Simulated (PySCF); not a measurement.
**C₆ coefficients of unlike pairs at PBE0**

Calculated with PySCF 2.14 from the dipole response of each species, C₆(A,B) = (3/π) ∫ α_A(iu) α_B(iu) du, in atomic units, from isotropic polarisabilities. For ions this is the dispersion term alone; charge-induced terms of lower order in 1/R come first.

```csv
species,configuration,basis,relativity,α (bohr³),C₆ (like pair)
Rn,[Rn] (1S),def2-QZVPPD with the def2 core potential (60 electrons) (8s7p5d4f1g),core potential,34.32,421.9
Zn³⁺,[Ar] 3d9 (2D),"x2c-TZVPPall with one added diffuse shell each of s, p, d, f type (7s6p5d3f1g)",spin-free X2C,1.517,3.417
N⁺,[He] 2s2 2p2 (3P),dyall-av3z (15s9p3d2f),spin-free X2C,3.858,8.275
Ne³⁺,[He] 2s2 2p3 (4S),aug-cc-pVTZ-DK (5s4p3d2f),spin-free X2C,0.6877,0.6064
```

Task: Estimate C₆ for Ne³⁺ with Zn³⁺.

Result: The integral gives 1.437. The combination rule 2 C_A C_B / (C_A α_B/α_A + C_B α_A/α_B) gives 1.436 and the geometric mean 1.439.

No spin-orbit coupling is included.

The other pairs:

```tsv
pair	C₆
Zn³⁺, Rn	31.27
N⁺, Zn³⁺	4.786
Ne³⁺, N⁺	2.062
Ne³⁺, Rn	13.58
N⁺, Rn	57.97
```
